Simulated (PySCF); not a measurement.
NICS in rings of unrelated molecules.

NICS is the negative of the GIAO shielding at a point without a nucleus: at the ring centre (0) and 1 Å above and below it (1); zz is the component along the ring normal. Level: GIAO PBE0/pcSseg-1 (PySCF, non-relativistic, gas phase) on the GFN2-xTB geometries, one conformer each. Atom numbers follow the mapped SMILES.

Question: Order these rings by mean NICS(1)zz, lowest (most negative) first (ppm).
A. ring C3–C4–C5–C6–P8 in `[CH2:1]=[CH:2][c:3]1[cH:4][cH:5][c:6]([CH3:7])[pH:8]1`
B. ring C4–C5–C6 in `[Cl:1][Si@H:2]([CH2:3][CH:4]1[CH2:5][CH2:6]1)[CH:7]1[CH2:8][CH2:9]1`
C. ring C4–C5–C6–C7–C8–C9 in `[CH3:1][CH:2]([CH3:3])[c:4]1[cH:5][cH:6][cH:7][cH:8][cH:9]1`
D. ring C5–N6–N7–C8–O9 in `[CH3:1][Si:2]([CH3:3])([CH3:4])[c:5]1[n:6][n:7][cH:8][o:9]1`
E. ring C3–C4–C5–N6–Si7–O8–C9 in `[N:1]#[C:2][C@@H:3]1[CH2:4][CH2:5][NH:6][SiH2:7][O:8][CH2:9]1`
F. ring C6–C7–C8 in `[CH2:1]=[CH:2][CH:3]=[C:4]=[P:5][CH:6]1[CH2:7][CH2:8]1`
G. ring C6–C7–C10 in `[CH3:1][CH:2]([CH3:3])[CH2:4][O:5][C:6]1=[C:7]([SiH2:8][Cl:9])[CH2:10]1`

Answer: D (-30.5), C (-28.5), F (-24.4), B (-22.2), G (-12.3), A (-6.3), E (2.1).

```
                 SMILES                                                           ring  NICS(0)  NICS(1)  NICS(1)zz  HOMA  rms pucker (Å)  ring atoms with four or more neighbours
     C[Si](C)(C)c1nnco1      5-membered ring with 2 N and O; formal bonds all aromatic    -11.3    -11.7      -30.5  0.45            0.00                                        0
          CC(C)c1ccccc1               6-membered carbocycle; formal bonds all aromatic     -8.7    -11.4      -28.5  1.00            0.00                                        0
          C=CC=C=PC1CC1                 3-membered carbocycle; formal bonds all single    -44.8     -8.8      -24.4     –            0.00                                        3
  Cl[Si@H](CC1CC1)C1CC1                 3-membered carbocycle; formal bonds all single    -44.4     -8.7      -22.2     –            0.00                                        3
CC(C)COC1=C([SiH2]Cl)C1         3-membered carbocycle; formal bonds 1 double, 2 single    -31.5     -6.4      -12.3     –            0.00                                        1
       C=Cc1ccc(C)[pH]1  5-membered ring with P; bonds drawn aromatic by RDKit's count     -2.1     -4.3       -6.3  0.03            0.04                                        0
 N#C[C@@H]1CCN[SiH2]OC1      7-membered ring with N, O and Si; formal bonds all single     -2.5     -1.6        2.1     –            0.27                                        5
```

NICS(0) gives another order. The isotropic NICS(1) gives the same order. HOMA uses Krygowski's 1993 parameters; it is left out where a ring has a four-coordinate atom, a triple bond, no multiple bond or a kind of bond without parameters. NICS(1) and NICS(1)zz are means over the two faces.

Time and hardware: 7 timed runs behind this (PBE0/pcSseg-1 NMR shielding; inputs of 17 to 23 atoms) took 43 s to 2.1 min of wall time each (median 80 s), on one thread of various Arm Neoverse and Intel Xeon processors (where recorded). Some hosts were shared with other jobs.
